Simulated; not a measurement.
Born–Oppenheimer molecular dynamics of CH$_{5}$AlF$_{2}$ (9 atoms, charge 0, multiplicity 1). It starts at the highest image of a converged band, a first-order saddle point between two minima.

Level of theory: RKS r2SCAN/def2-SVP.

```yaml
ensemble: NVE (velocity Verlet)
time_step: 0.5 fs
steps_asked: 200
starting_velocities_drawn_for: 100 K
seed: 7031
```

First frame:

```xyz
9
Properties=species:S:1:pos:R:3
Al -0.069 -0.344 0.152
C -0.047 -0.069 2.196
H -1.053 0.081 2.615
H 0.599 -0.545 2.950
H 0.418 0.926 2.023
F 1.368 0.074 -0.566
F -1.511 0.135 -0.514
H -0.078 -2.029 0.571
H -0.055 -1.373 1.428
```

Q: What does the run give?

A: All steps were run.

```yaml
steps_done: 200
time_covered: 100 fs
mean_temperature_over_the_second_half: 926 K
spread_of_the_potential_energy_over_the_second_half: 9.5 meV per atom
mean_potential_energy_of_the_second_half_above_the_start: -83.1 meV per atom
```

The conserved energy stayed within 0.14 meV per atom of its start (net change -0.12 meV per atom), so the integration is sound. The kinetic energy rose, since the run started high on the potential surface and went downhill. It ends in pieces (CH3AlF2 + H2), so much of that is their flight and rotation, not heat. A run of 0.1 ps of so small a system gives no equilibrium averages. The orbitals stay closed-shell, which can raise the energy where a bond breaks towards radicals; this wasn't checked here.

Q: What happens to the structure?

A: Between its relaxed ends the band would form Al1–H8, C2–H9 and break Al1–C2, H8–H9. These pairs go: Al1–H8 1.74 → 7.67 Å, C2–H9 1.51 → 9.10 Å, Al1–C2 2.06 → 1.89 Å, H8–H9 1.08 → 0.77 Å. In the last frame they stand as before the step (other bonds may differ from the relaxed reactants and products). Also parted: Al1–H9 1.64 → 8.39 Å. It ends as CH3AlF2 + H2. Pairs count as bonded within 1.25 times the sum of covalent radii (0.12 Å more for H–H). This is one draw of velocities; another would differ in detail.

Q: How do temperature and energy run in time?

A: 
```tsv
time (fs)	T (K)	potential energy less start (eV)	conserved less start (meV/atom)
0	100	0.000	0.00
8	92	0.007	0.04
16	728	-0.569	-0.10
24	1160	-0.961	-0.12
32	1154	-0.955	-0.09
40	1244	-1.036	-0.05
48	1180	-0.977	0.01
56	994	-0.809	0.06
64	857	-0.684	0.07
72	839	-0.669	0.04
80	812	-0.644	0.01
88	898	-0.723	-0.06
96	1037	-0.848	-0.11
```

Run time: 7.3 min on 2 threads of Arm Neoverse V1 (shared host), peak memory 0.13 GiB.
